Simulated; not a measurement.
CaCl, charge +1, quintet, geometry from GFN2-xTB of the parent state (such geometries of metal compounds can be far from the true shape) (a higher spin typed on purpose: for a closed-shell molecule this is an excited state); HF/STO-3G run with an electronic-structure code.

Input for the program:
Input:
```yaml
crystal:
  periodic: [false, false, false]
  atoms:
    - {symbol: Ca, position_ang: [-0.00000000, -0.00000000, -1.06248471]}
    - {symbol: Cl, position_ang: [0.00000000, 0.00000000, 1.24998201]}
basis:
  gaussian:
    orbitals: STO-3G
hamiltonian:
  xc: hf
total_charge: 1
magnetization: {spin_polarized: true, initial_magnetization: 4}
```

### Question
Predict the main parts of the log of this run.

### Answer

```
Functional definition: HF
262 factors; integrals over basis functions are off by at most 2.6e-4 eV
mean field evaluation 1: about -30581.8439 eV, gradient 6.9e0 eV
mean field evaluation 2: about -30582.3526 eV, gradient 6.8e0 eV
mean field evaluation 4: about -30582.9545 eV, gradient 2.3e-1 eV
mean field evaluation 8: about -30582.9551 eV, gradient 2.1e-3 eV
mean field evaluation 16: about -30582.6533 eV, gradient 3.0e0 eV
mean field evaluation 32: about -30582.7399 eV, gradient 2.3e-1 eV
mean field evaluation 64: about -30582.7426 eV, gradient 7.9e-5 eV
mean field evaluation 96: about -30582.6596 eV, gradient 2.0e-1 eV
mean field -30582.95512397 eV, -1123.9028709343 hartree, gradient 6.3e-6 eV, S^2 6.000483; 6 other end points of the search recorded, 0 dependent functions left out
reference -30582.95512397 eV, -1123.9028709343 hartree; 20, 16 occupied and 2, 6 virtual orbitals, 262 factors
Total energy: -30582.95512397 eV, -1123.9028709343 hartree
```
